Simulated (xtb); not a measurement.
xtb input (GFN2-xTB):

```bash
xtb mol.xyz --gfn 2 --sp --chrg 1 --uhf 0
```
mol.xyz:
```
19

C      2.53093641    -0.00816400    -0.33256445
C      1.21499620     0.76183567    -0.43448400
C     -0.02174164    -0.08196675    -0.28082596
C     -1.34905542     0.62043894    -0.23932696
C     -2.56557335    -0.29255794    -0.10372690
O      0.09330679    -0.85226717     1.13283405
H      2.55863426    -0.85424390    -1.02128754
H      2.73362989    -0.37647748     0.68008620
H      3.36834647     0.64355481    -0.57579630
H      1.13008680     1.20448387    -1.43170478
H      1.18614276     1.59791863     0.26956501
H     -0.02667647    -0.95348194    -0.93356758
H     -1.33060188     1.39082977     0.53990362
H     -1.40106381     1.17117411    -1.18405568
H     -2.57647006    -0.83220139     0.84406351
H     -3.47933438     0.29702398    -0.15425308
H     -2.59687279    -1.02710345    -0.90942404
H     -0.17770491    -0.28233429     1.87568281
H      1.00805677    -1.15852076     1.28368488
```

End of the output:

```
         :::::::::::::::::::::::::::::::::::::::::::::::::::::
         ::                     SUMMARY                     ::
         :::::::::::::::::::::::::::::::::::::::::::::::::::::
         :: total energy             -20.939097217927 Eh    ::
         :: gradient norm              0.036639941515 Eh/a0 ::
         :: HOMO-LUMO gap              6.098442307334 eV    ::
         ::.................................................::
         :: SCC energy               -21.211837852247 Eh    ::
         :: -> isotropic ES            0.106570740830 Eh    ::
         :: -> anisotropic ES         -0.004449897513 Eh    ::
         :: -> anisotropic XC          0.012172161473 Eh    ::
         :: -> dispersion             -0.008938305953 Eh    ::
         :: repulsion energy           0.272740634320 Eh    ::
         :: add. restraining           0.000000000000 Eh    ::
         :: total charge               1.000000000000 e     ::
         :::::::::::::::::::::::::::::::::::::::::::::::::::::

           -------------------------------------------------
          |                Property Printout                |
           -------------------------------------------------

    * Orbital Energies and Occupations

         #    Occupation            Energy/Eh            Energy/eV
      -------------------------------------------------------------
         1        2.0000           -0.9578859             -26.0654
       ...           ...                  ...                  ...
         7        2.0000           -0.7543260             -20.5263
         8        2.0000           -0.7311601             -19.8959
         9        2.0000           -0.7256029             -19.7447
        10        2.0000           -0.6807394             -18.5239
        11        2.0000           -0.6764271             -18.4065
        12        2.0000           -0.6608832             -17.9835
        13        2.0000           -0.6540567             -17.7978
        14        2.0000           -0.6359068             -17.3039
        15        2.0000           -0.6216244             -16.9153
        16        2.0000           -0.6084309             -16.5562
        17        2.0000           -0.6065676             -16.5055
        18        2.0000           -0.5951735             -16.1955
        19        2.0000           -0.5905273             -16.0691 (HOMO)
        20                         -0.3664137              -9.9706 (LUMO)
        21                         -0.1643489              -4.4722
        22                         -0.1290563              -3.5118
        23                         -0.0648489              -1.7646
        24                         -0.0566634              -1.5419
        25                         -0.0455521              -1.2395
        26                         -0.0262955              -0.7155
        27                         -0.0125914              -0.3426
        28                          0.0144139               0.3922
        29                          0.0191962               0.5224
        30                          0.0256863               0.6990
       ...                                ...                  ...
        37                          0.1281080               3.4860
      -------------------------------------------------------------
                  HL-Gap            0.2241136 Eh            6.0984 eV
             Fermi-level           -0.4784705 Eh          -13.0198 eV

     #   Z          covCN         q      C6AA      α(0)
     1   6 C        3.749    -0.126    22.982     6.837
     2   6 C        3.801    -0.086    22.134     6.698
     3   6 C        3.654     0.080    19.538     6.346
     4   6 C        3.801    -0.078    21.985     6.676
     5   6 C        3.750    -0.126    22.975     6.836
     6   8 O        2.380    -0.279    18.591     5.823
     7   1 H        0.924     0.066     2.136     2.285
     8   1 H        0.924     0.038     2.482     2.464
     9   1 H        0.925     0.085     1.926     2.170
    10   1 H        0.924     0.102     1.765     2.078
    11   1 H        0.924     0.073     2.050     2.239
    12   1 H        0.925     0.120     1.616     1.988
    13   1 H        0.924     0.069     2.093     2.263
    14   1 H        0.924     0.101     1.778     2.085
    15   1 H        0.924     0.055     2.259     2.350
    16   1 H        0.925     0.078     2.001     2.212
    17   1 H        0.924     0.066     2.133     2.284
    18   1 H        0.804     0.380     0.524     1.137
    19   1 H        0.803     0.382     0.519     1.132

 Mol. C6AA /au·bohr⁶  :       1996.162491
 Mol. C8AA /au·bohr⁸  :      41680.664369
 Mol. α(0) /au        :         65.903285

Wiberg/Mayer (AO) data.
largest (>0.10) Wiberg bond orders for each atom

 ---------------------------------------------------------------------------
     #   Z sym  total        # sym  WBO       # sym  WBO       # sym  WBO
 ---------------------------------------------------------------------------
     1   6 C    3.986 --     2 C    1.015     7 H    0.984     9 H    0.977
                             8 H    0.976
     2   6 C    3.981 --     3 C    1.025     1 C    1.015    11 H    0.967
                            10 H    0.942
     3   6 C    3.794 --     4 C    1.027     2 C    1.025    12 H    0.952
                             6 O    0.709
     4   6 C    3.979 --     3 C    1.027     5 C    1.014    13 H    0.962
                            14 H    0.939
     5   6 C    3.983 --     4 C    1.014    15 H    0.985    17 H    0.984
                            16 H    0.980
     6   8 O    2.447 --    18 H    0.839    19 H    0.825     3 C    0.709
     7   1 H    0.996 --     1 C    0.984
     8   1 H    0.999 --     1 C    0.976
     9   1 H    0.992 --     1 C    0.977
    10   1 H    0.990 --     2 C    0.942
    11   1 H    0.995 --     2 C    0.967
    12   1 H    0.986 --     3 C    0.952
    13   1 H    0.995 --     4 C    0.962
    14   1 H    0.990 --     4 C    0.939
    15   1 H    0.997 --     5 C    0.985
    16   1 H    0.994 --     5 C    0.980
    17   1 H    0.996 --     5 C    0.984
    18   1 H    0.856 --     6 O    0.839
    19   1 H    0.854 --     6 O    0.825
 ---------------------------------------------------------------------------

Topologies differ in total number of bonds
Writing topology from bond orders to xtbtopo.mol
Note: The following floating-point exceptions are signalling: IEEE_UNDERFLOW_FLAG IEEE_DENORMAL
normal termination of xtb

molecular dipole:
                 x           y           z       tot (Debye)
 q only:        0.443      -0.301       1.019
   full:        0.627      -0.268       1.252       3.623
molecular quadrupole (traceless):
                xx          xy          yy          xz          yz          zz
 q only:        2.711      -1.648      -4.297       1.183      -2.963       1.586
  q+dip:        0.953      -2.321      -4.269       1.766      -2.014       3.316
   full:        1.340      -2.397      -4.596       1.795      -2.545       3.256

           -------------------------------------------------
          | TOTAL ENERGY              -20.939097217927 Eh   |
          | GRADIENT NORM               0.036639941515 Eh/α |
          | HOMO-LUMO GAP               6.098442307334 eV   |
           -------------------------------------------------

------------------------------------------------------------------------
------------------------------------------------------------------------
 total:
 SCF:
```

It need not be the lowest isomer of its formula.
